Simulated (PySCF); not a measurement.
Isomers of C7H14GeO, mass 188.026 u with the commonest isotopes. Level of theory: PBE0-D3(BJ)/def2-SVP geometry optimisation, gas phase (PySCF). One conformer each, none proved a minimum here; rigid rotors.

Question: Order these by radius of gyration √(Σ m r²/M), smallest first.
A. `[GeH3:1][O:2][CH:3]1[CH2:4][CH2:5][CH:6]=[CH:7][CH2:8][CH2:9]1` with Ge1–O2–C3–C4 73°, O2–C3–C4–C5 -175°, C3–C4–C5–C6 -74°, C4–C5–C6–C7 58°, C6–C7–C8–C9 -57°
B. `[CH:1]#[C:2][GeH2:3][O:4][CH2:5][C@@H:6]([CH3:7])[CH2:8][CH3:9]` with C2–Ge3–O4–C5 54°, Ge3–O4–C5–C6 -164°, O4–C5–C6–C7 -65°, C5–C6–C8–C9 57°
C. `[CH:1]#[C:2][CH2:3][C:4]([CH3:5])([CH3:6])[CH2:7][O:8][GeH3:9]` with C2–C3–C4–C5 64°, C3–C4–C7–O8 -58°, C4–C7–O8–Ge9 113°
D. `[CH2:1]=[C:2]([CH2:3]/[CH:4]=[CH:5]\[CH2:6][CH3:7])[O:8][GeH3:9]` with C1–C2–C3–C4 -113°, C2–C3–C4–C5 -93°, C4–C5–C6–C7 -118°, C1–C2–O8–Ge9 8°
E. `[GeH3:1][O:2][C@H:3]1[CH2:4][CH2:5][CH2:6][C:7]12[CH2:8][CH2:9]2` with Ge1–O2–C3–C4 -174°, O2–C3–C4–C5 76°, C3–C4–C5–C6 27°, C4–C5–C6–C7 -2°, C5–C6–C7–C8 113°

Answer: E (2.121 Å), C (2.231 Å), B (2.320 Å), A (2.491 Å), D (2.518 Å).

Question: Order these by rotational constant B, smallest first.
A. `[CH:1]#[C:2][CH2:3][C:4]([CH3:5])([CH3:6])[CH2:7][O:8][GeH3:9]` with C2–C3–C4–C5 64°, C3–C4–C7–O8 -58°, C4–C7–O8–Ge9 113°
B. `[CH2:1]=[CH:2][CH2:3]/[C:4]([CH3:5])=[C:6](\[CH3:7])[O:8][GeH3:9]` with C1–C2–C3–C4 125°, C2–C3–C4–C5 95°, C4–C6–O8–Ge9 -132°
C. `[CH:1]#[C:2][GeH2:3][O:4][CH2:5][C@@H:6]([CH3:7])[CH2:8][CH3:9]` with C2–Ge3–O4–C5 54°, Ge3–O4–C5–C6 -164°, O4–C5–C6–C7 -65°, C5–C6–C8–C9 57°
D. `[GeH3:1][O:2][C@H:3]1[CH2:4][CH2:5][CH2:6][C:7]12[CH2:8][CH2:9]2` with Ge1–O2–C3–C4 -174°, O2–C3–C4–C5 76°, C3–C4–C5–C6 27°, C4–C5–C6–C7 -2°, C5–C6–C7–C8 113°
E. `[CH2:1]=[C:2]([CH2:3]/[CH:4]=[CH:5]\[CH2:6][CH3:7])[O:8][GeH3:9]` with C1–C2–C3–C4 -113°, C2–C3–C4–C5 -93°, C4–C5–C6–C7 -118°, C1–C2–O8–Ge9 8°

Answer: B (506.1 MHz), E (541.9 MHz), C (679.1 MHz), A (736.4 MHz), D (786.7 MHz).

Question: Order these by rotational constant C, smallest first.
A. `[CH2:1]=[C:2]([CH2:3]/[CH:4]=[CH:5]\[CH2:6][CH3:7])[O:8][GeH3:9]` with C1–C2–C3–C4 -113°, C2–C3–C4–C5 -93°, C4–C5–C6–C7 -118°, C1–C2–O8–Ge9 8°
B. `[CH:1]#[C:2][GeH2:3][O:4][CH2:5][C@@H:6]([CH3:7])[CH2:8][CH3:9]` with C2–Ge3–O4–C5 54°, Ge3–O4–C5–C6 -164°, O4–C5–C6–C7 -65°, C5–C6–C8–C9 57°
C. `[CH:1]#[C:2][CH2:3][C:4]([CH3:5])([CH3:6])[CH2:7][O:8][GeH3:9]` with C2–C3–C4–C5 64°, C3–C4–C7–O8 -58°, C4–C7–O8–Ge9 113°
D. `[GeH3:1][O:2][C@H:3]1[CH2:4][CH2:5][CH2:6][C:7]12[CH2:8][CH2:9]2` with Ge1–O2–C3–C4 -174°, O2–C3–C4–C5 76°, C3–C4–C5–C6 27°, C4–C5–C6–C7 -2°, C5–C6–C7–C8 113°
E. `[CH2:1]=[CH:2][CH2:3]/[C:4]([CH3:5])=[C:6](\[CH3:7])[O:8][GeH3:9]` with C1–C2–C3–C4 125°, C2–C3–C4–C5 95°, C4–C6–O8–Ge9 -132°

Answer: A (439.0 MHz), E (453.6 MHz), B (521.4 MHz), C (579.6 MHz), D (649.9 MHz).

```csv
SMILES,point group,Ia (u·Å²),Ib (u·Å²),Ic (u·Å²),κ,μa (D),μb (D),μc (D)
C#[C][GeH2][O]C[C@@H](C)CC,C1,310.68,744.17,969.34,-0.71,0.80,0.64,0.77
C=C(C/C=C\CC)[O][GeH3],C1,299.89,932.65,1151.18,-0.83,0.96,0.72,0.15
C=CC/C(C)=C(\C)[O][GeH3],C1,247.44,998.56,1114.16,-0.93,0.83,1.00,0.39
C=CC/C(C)=C(/C)[O][GeH3],C1,253.10,988.58,1173.02,-0.90,1.81,0.93,0.36
[GeH3][O][C@H]1CCCC12CC2,C1,272.42,642.38,777.61,-0.77,0.18,1.02,0.07
C#CCC(C)(C)C[O][GeH3],C1,313.46,686.31,871.99,-0.70,0.09,0.57,0.34
[GeH3][O]C1CCC=CCC1,C1,172.74,1017.71,1143.51,-0.96,0.18,0.70,0.81
```

Cost: 7 timed runs behind this (PBE0-D3(BJ)/def2-SVP geometry optimisation; inputs of 23 atoms) took 4.5 to 12 min of wall time each (median 6.6 min), on one thread of various Arm Neoverse processors. The hosts were shared, so the times are rough.
